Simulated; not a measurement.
Values are calculated unless marked as measured or tabulated.
Db, 105 electrons, occupied as [Rn] 5f14 6d3 7s2. Level of theory: Dirac Kohn-Sham, PBE, spin-unpolarised, spherical densities, point nucleus; open shells are shared between the two j in proportion to 2j + 1 (a radial shooting solver on a logarithmic mesh with Libxc functionals).

Spin-orbit splittings of the eigenvalues, e(l+1/2) - e(l-1/2), with zeta = 2 splitting/(2l+1) and mean radii in bohr:

shell,occ.,splitting (eV),zeta (eV),<r> j=l-1/2,<r> j=l+1/2
2p,6,7594,5062,0.03589,0.04810
3p,6,1810,1206,0.1111,0.1328
3d,10,331.8,132.7,0.1136,0.1197
4p,6,501.9,334.6,0.2530,0.2937
4d,10,85.87,34.35,0.2862,0.2974
4f,14,24.52,7.006,0.2782,0.2835
5p,6,135.6,90.40,0.5283,0.6120
5d,10,19.68,7.871,0.6599,0.6873
5f,14,3.328,0.9509,0.8890,0.9158
6p,6,22.70,15.13,1.220,1.492
6d,3,1.119,0.4474,2.415,2.690

Run time: the run behind this took 3.8 s of wall time on one thread (processor not recorded).
